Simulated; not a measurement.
Values are calculated unless marked as measured or tabulated.
The neptunium ion Np+, 92 electrons, occupied as [Rn] 5f4 6d1 7s1 (the NIST ground configuration).

Level of theory: scalar-relativistic Kohn-Sham, AM05, spin-polarised, spherical densities, point nucleus; open shells are filled with parallel spins first (spin-orbit coupling, left out, can overturn this in heavy ions) (a radial shooting solver on a logarithmic mesh with Libxc functionals).

Energy parts (hartree):
part                       energy
total                 -28753.6338
kinetic                34016.1059
electron-nucleus      -72964.1998
Hartree                10662.1933
exchange-correlation    -467.7331

Orbitals (lengths in bohr, moments of r in powers of bohr; <r^-3> diverges for s and p1/2; r(90%) holds 90 % of the orbital's charge):
| orbital | occ. | eigenvalue (hartree) | <r^2> | r(90%) | <1/r> | <r^-3> |
|---|---|---|---|---|---|---|
| 1s up | 1 | -4378.809 | 0.0002535 | 0.0249 | 125.5 | - |
| 1s down | 1 | -4378.809 | 0.0002535 | 0.0249 | 125.5 | - |
| 2s up | 1 | -822.3806 | 0.003784 | 0.0881 | 29.55 | - |
| 2s down | 1 | -822.3793 | 0.003784 | 0.0881 | 29.55 | - |
| 2p up | 3 | -680.3109 | 0.003407 | 0.0863 | 24.48 | 49740 |
| 2p down | 3 | -680.3098 | 0.003407 | 0.0863 | 24.48 | 49740 |
| 3s up | 1 | -208.5653 | 0.02425 | 0.214 | 10.87 | - |
| 3s down | 1 | -208.5515 | 0.02425 | 0.214 | 10.88 | - |
| 3p up | 3 | -169.2644 | 0.02613 | 0.224 | 9.454 | 12110 |
| 3p down | 3 | -169.2500 | 0.02613 | 0.224 | 9.454 | 12110 |
| 3d up | 5 | -135.8495 | 0.02177 | 0.211 | 8.763 | 1333 |
| 3d down | 5 | -135.8379 | 0.02177 | 0.211 | 8.763 | 1333 |
| 4s up | 1 | -53.66334 | 0.1117 | 0.450 | 4.749 | - |
| 4s down | 1 | -53.65283 | 0.1117 | 0.450 | 4.749 | - |
| 4p up | 3 | -40.83730 | 0.1309 | 0.490 | 4.161 | 3205 |
| 4p down | 3 | -40.82772 | 0.1309 | 0.490 | 4.161 | 3205 |
| 4d up | 5 | -28.17117 | 0.1427 | 0.521 | 3.760 | 322.0 |
| 4d down | 5 | -28.16064 | 0.1426 | 0.521 | 3.760 | 322.0 |
| 4f up | 7 | -14.80893 | 0.1412 | 0.538 | 3.418 | 72.29 |
| 4f down | 7 | -14.79402 | 0.1411 | 0.537 | 3.418 | 72.30 |
| 5s up | 1 | -12.21603 | 0.4762 | 0.921 | 2.150 | - |
| 5s down | 1 | -12.16853 | 0.4747 | 0.919 | 2.154 | - |
| 5p up | 3 | -8.22643 | 0.6081 | 1.05 | 1.849 | 769.3 |
| 5p down | 3 | -8.16490 | 0.6055 | 1.04 | 1.854 | 774.2 |
| 5d up | 5 | -4.09526 | 0.8452 | 1.26 | 1.535 | 63.08 |
| 5d down | 5 | -4.01820 | 0.8407 | 1.25 | 1.541 | 63.66 |
| 6s up | 1 | -2.09808 | 2.294 | 2.03 | 0.9213 | - |
| 6s down | 1 | -2.00900 | 2.308 | 2.04 | 0.9174 | - |
| 6p up | 3 | -1.13711 | 3.539 | 2.56 | 0.7293 | 124.8 |
| 6p down | 3 | -1.05808 | 3.563 | 2.57 | 0.7252 | 122.5 |
| 5f up | 4 | -0.41500 | 2.394 | 2.26 | 0.9653 | 6.233 |
| 7s up | 1 | -0.36804 | 14.62 | 5.18 | 0.3457 | - |
| 5f down | 0 | -0.32755 | 2.470 | 2.29 | 0.9607 | 6.208 |
| 6d up | 1 | -0.31303 | 9.521 | 4.37 | 0.4438 | 4.647 |
| 6d down | 0 | -0.24686 | 10.70 | 4.70 | 0.4277 | 4.284 |

The highest occupied level is 6d up at -8.518 eV. The configuration is held as typed, so some empty levels lie below it. The density falls to 0.001 e/bohr^3 at r = 4.70 bohr. Spin moment in Bohr magnetons: 6.

Run time: the run behind this took 0.45 s (wall time) on one thread (processor not recorded).
